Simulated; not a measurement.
Species: Sg2+. Configuration: [Rn] 5f14 6d3 7s1. Calculated with a radial shooting solver on a logarithmic mesh with Libxc functionals: scalar-relativistic Kohn-Sham, LDA (Slater exchange, VWN5 correlation), spin-polarised, spherical densities, finite nucleus; open shells are filled with parallel spins first (spin-orbit coupling, left out, can overturn this in heavy ions); Fermi nuclear charge, rms radius 5.97 fm (estimated from 0.836 A^(1/3) + 0.57 fm); hard spherical wall at 3.5 bohr.

Normalised radial functions P(r) = r R(r), r in bohr:

r	6s down	6p down
0.0008391	0.1065	0.0033
0.00111	0.1225	0.0051
0.001469	0.1388	0.0078
0.001959	0.1544	0.0121
0.002592	0.1663	0.0184
0.00343	0.1718	0.0278
0.004575	0.1658	0.0420
0.006053	0.1432	0.0616
0.008009	0.0981	0.0882
0.01068	0.0250	0.1228
0.01413	-0.0686	0.1603
0.0187	-0.1678	0.1928
0.02494	-0.2390	0.2032
0.033	-0.2278	0.1662
0.04366	-0.0979	0.0623
0.05824	0.1354	-0.1038
0.07705	0.3248	-0.2493
0.102	0.2779	-0.2520
0.136	-0.0819	-0.0235
0.1799	-0.4392	0.2901
0.2381	-0.3268	0.3553
0.3175	0.2963	-0.0275
0.4201	0.6667	-0.4864
0.5559	0.1873	-0.4342
0.7414	-0.7482	0.2227
0.9809	-1.1779	0.8617
1.298	-0.9221	1.0123
1.731	-0.4296	0.7170
2.29	-0.1254	0.3389
3.031	-0.0192	0.0864

6s down: eigenvalue -103.13 eV, 5 radial nodes at r = 0.0116, 0.0497, 0.129, 0.280, 0.589 bohr, <r> = 1.08 bohr, 90 % of the charge inside 1.53 bohr. 6p down: eigenvalue -52.634 eV, 4 radial nodes at r = 0.0490, 0.139, 0.313, 0.682 bohr, <r> = 1.36 bohr, 90 % of the charge inside 1.95 bohr.

Run time: the run behind this took 0.28 s (wall time) on one thread (processor not recorded).
